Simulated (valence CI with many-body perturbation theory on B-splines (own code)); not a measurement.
## Questions on Fl XLIII

Computed by valence CI with perturbative core correlation (CI+MBPT): four valence electrons over a frozen Dirac-Fock core [Xe] 4f14, radial functions for each j: 9 s, 9 p, 10 d, 8 f, 5 g, 3 h, 1 i, with the one-electron correlation potential Σ1, the two-electron term Σ2, the three-electron term Σ3, Breit, model QED; selected CI, second order for the rest (own B-spline code, finite nucleus).

No measured spectrum was set against this ion. As an estimate, large intervals hold to a few tenths of a per cent, small ones and those within an open d or f shell to about a per cent. The list stops below the first excitations out of the core. Only levels of the ground parity were solved; by the run's estimate the other parity begins above the list, which can be wrong where configurations are misplaced. The start configuration was taken from a lighter ion of the sequence.

Levels are named by their leading jj configuration (3d3/2^4 stands for four electrons in 3d with j = 3/2), which in mixed levels can hold well under half, so a name can repeat and another be missing.

Rates and lifetimes use the calculated energies. Strong lines usually hold to 10 to 20 %, long lifetimes can be off by a factor of two.

(1) What is the ground level?

(2) What is the ionisation energy?

(3) How well does LS coupling describe the low levels?

## Answers

(1) (5d3/2^4) J=0, composition 61 % 5d⁴ ³P + 23 % 5d⁴ ⁵D + 16 % 5d⁴ ¹S.

(2) 1618.2 eV.

(3) Among the lowest 20 levels the leading LS term, summed over configurations, holds 49 % on average. For single configurations the figures are 49 % in LS and 99 % in jj coupling. Terms mix most in the J = 2 level at 379310 cm⁻¹, where the leading one holds 24 %.

The run behind this took 2.4 min on one thread of Arm Neoverse V1. The host was shared, so the time is rough.
